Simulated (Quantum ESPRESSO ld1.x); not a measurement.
Input (ld1.x (Quantum ESPRESSO 7.5)):

```
 &input
    atom='Cf',
    iswitch=1,
    rel=1,
    dft='REVPBE',
    config='[He] 2s1',
    verbosity='high',
    prefix='ld1',
    max_out_wfc=37,
    file_charge='ld1.rho',
 /
```

Command: `OMP_NUM_THREADS=1 ld1.x < ld1.in > ld1.out`

It prints:

```
     Program LD1 v.7.5 starts

     --------------------------- All-electron run ----------------------------

     scalar relativistic calculation

     atomic number is 98.00
     dft =REVPBE   lsd =0 sic =0 latt =0  beta=0.20 tr2=1.0E-14
     Exchange-correlation= REVPBE
                           (   1   4   4   4   0   0   0)
     mesh =2149 r(mesh) =  99.38811 a.u. xmin = -8.00 dx = 0.00800
     1 Ry =  13.60569312 eV, c = 137.03599908

     n l     nl                  e(Ry)          e(Ha)          e(eV)
     1 0     1S 1( 2.00)  -11042.342973620   -5521.171486810-150238.7298579
     2 0     2S 1( 1.00)   -2822.104582417   -1411.052291209 -38396.6889094

     final scf error:  5.6E-15 reached in  17 iterations

     Etot =  -25296.083887 Ry,  -12648.041944 Ha, -344170.754585 eV

     Ekin =   35805.185553 Ry,   17902.592776 Ha,  487154.366845 eV
     Encl =  -61352.438559 Ry,  -30676.219280 Ha, -834742.451383 eV
     Eh   =     436.112243 Ry,     218.056122 Ha,    5933.609348 eV
     Exc  =    -184.943124 Ry,     -92.471562 Ha,   -2516.279394 eV

     normalization and overlap integrals

     s(1S/1S) =  1.000000  <r> =   0.0123  <r2> =    0.0002  r(max) =   0.0072
     s(1S/2S) = -0.065975
     s(2S/2S) =  1.000000  <r> =   0.0501  <r2> =    0.0030  r(max) =   0.0427

     ------------------------ End of All-electron run ------------------------
```

Run on one thread of a shared host, so times are rough (Intel(R) Xeon(R) Processor @ 2.60GHz): 0.55 s of CPU time, 0.65 s wall, 17 iterations on 2149 mesh points.
